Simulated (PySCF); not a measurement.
CH₃ClSZn, SMILES C[S][Zn][Cl]. Atoms are numbered in the order given.

```xyz
7

Zn     0.1716    -0.3435     0.0000
Cl    -0.2601    -2.4077     0.0000
S      0.6199     1.7754     0.0000
C     -1.0703     2.4772     0.0000
H     -1.6374     2.1984     0.8987
H     -0.9477     3.5693     0.0000
H     -1.6374     2.1984    -0.8987
```
Charge 0, spin multiplicity 1.

Geometry: PBE0-D3(BJ)/def2-SVP. The structure was generated by enumeration; whether it is a known compound was not checked. One conformer was computed; it need not be the lowest.

Calculation: M06-2X/def2-TZVP in PySCF.

Atomic charges (e):

```csv
atom,IAO,meta-Löwdin,Mulliken
Zn1,1.32,1.20,0.58
Cl2,-0.73,-0.67,-0.37
S3,-0.57,-0.53,-0.29
C4,-0.50,-0.38,-0.41
H5,0.15,0.12,0.16
H6,0.17,0.14,0.16
H7,0.15,0.12,0.16
```
